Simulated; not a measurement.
Two members of one family (GaN nanocrystals, H-capped), computed with an electronic-structure code in the gas phase. The two geometries come from different levels. Levels of anions in sets without diffuse functions are rough. The structures are stationary points that may keep the symmetry of their start.

First: Ga5N4H16⁻, cut from zinc blende (singlet, charge -1, PBE-D4/def2-SVP geometry).

```tsv
atom	x (Å)	y (Å)	z (Å)
Ga1	-2.0482	-0.7749	-1.1223
Ga2	0.0216	1.8334	-1.6378
Ga3	-1.0194	1.0950	1.4537
Ga4	0.1614	-2.0343	1.3721
Ga5	2.2305	0.5748	0.8627
N6	-1.3784	0.9883	-0.5226
N7	-0.5615	-2.0378	-0.5328
N8	1.7025	0.8209	-1.0898
N9	0.5672	-0.1218	1.6773
H10	-2.0686	-0.8874	-2.7225
H11	-3.3441	-1.2181	-0.3055
H12	-0.1710	1.4874	-3.1923
H13	0.2703	3.3511	-1.2153
H14	-2.2651	0.4613	2.2354
H15	-0.5737	2.5890	1.8134
H16	-1.0404	-2.5334	2.2935
H17	1.4977	-2.9198	1.3013
H18	2.5828	2.0330	1.4048
H19	3.3870	-0.5369	0.8339
H20	-2.1946	1.6135	-0.6343
H21	-0.9307	-2.9877	-0.6856
H22	0.2238	-1.9699	-1.1954
H23	2.4853	1.3340	-1.5233
H24	1.7178	-0.0932	-1.5631
H25	0.7475	-0.0665	2.6945
```

```json
{"level": "PBE-D4/def2-SVP", "HOMO (eV)": "-2.39", "LUMO (eV)": "2.42", "gap (eV)": "4.81"}
{"level": "r2SCAN-D4/def2-TZVP", "HOMO (eV)": "-2.82", "LUMO (eV)": "2.43", "gap (eV)": "5.24"}
{"level": "B3LYP-D4/6-31G", "HOMO (eV)": "-3.43", "LUMO (eV)": "2.65", "gap (eV)": "6.08"}
{"level": "PBE0-D4/def2-SVP", "HOMO (eV)": "-3.62", "LUMO (eV)": "3.23", "gap (eV)": "6.85"}
{"level": "PBE0-D4/def2-TZVP", "HOMO (eV)": "-3.71", "LUMO (eV)": "2.81", "gap (eV)": "6.53"}
```

Second: Ga5N4H16⁻, cut from zinc blende, disc (singlet, charge -1, r2SCAN-D4/def2-SVP geometry).

```xyz
25

N    -1.301   -1.184    0.114
N     0.880    0.023    1.976
N     1.262   -0.750   -1.585
N    -0.229    1.703   -0.392
Ga   -0.263   -2.045   -1.312
Ga   -0.603   -1.349    1.941
Ga   -1.926    0.655   -0.345
Ga    0.608    1.930    1.369
Ga    0.958    1.225   -1.880
H    -2.181   -1.714    0.137
H     1.706   -0.363    1.512
H     1.164    0.088    2.957
H     1.751   -1.078   -2.423
H     1.950   -0.877   -0.839
H    -0.560    2.646   -0.632
H     0.429   -3.385   -0.810
H    -1.056   -2.079   -2.678
H     0.132   -2.740    2.167
H    -1.658   -0.875    3.018
H    -2.828    1.197    0.842
H    -2.551    0.632   -1.803
H    -0.384    2.580    2.413
H     2.076    2.528    1.253
H     0.227    1.348   -3.277
H     2.396    1.883   -1.723
```

Question: Estimate how these quantities change from the first to the second (second minus first).

Answer: 
```
              level  Δ HOMO (eV)  Δ LUMO (eV)  Δ gap (eV)
    PBE-D4/def2-SVP         0.03         0.04        0.01
r2SCAN-D4/def2-TZVP         0.03         0.05        0.01
     B3LYP-D4/6-31G         0.03         0.03        0.00
   PBE0-D4/def2-SVP         0.03         0.04        0.01
  PBE0-D4/def2-TZVP         0.03         0.04        0.01
```

Wall-clock times with 25 atoms in the input: r2SCAN-D4/def2-TZVP single point (2 runs), 4.6 to 9.5 s each; B3LYP-D4/6-31G single point (2 runs), 5.5 to 9.5 s each; PBE-D4/def2-SVP single point (2 runs), 4.8 to 12 s each; PBE0-D4/def2-SVP single point (2 runs), 5 to 12 s each; PBE0-D4/def2-TZVP single point (6 runs), 4 to 22 s each; PBE-D4/def2-SVP relaxation, 15 s; r2SCAN-D4/def2-SVP relaxation, 19 s. They ran on one NVIDIA H100 GPU, with 2 threads of AMD EPYC 7R13. Launch command of the longest: `dft run in.yaml --threads 2 --pin off --events-out ev --progress --plain --max-ram 32768MiB --backend cuda --devices 0, --max-vram 18GiB`. This isn't a like-for-like benchmark. The hosts and some GPUs were shared with other jobs. The program was a development build.
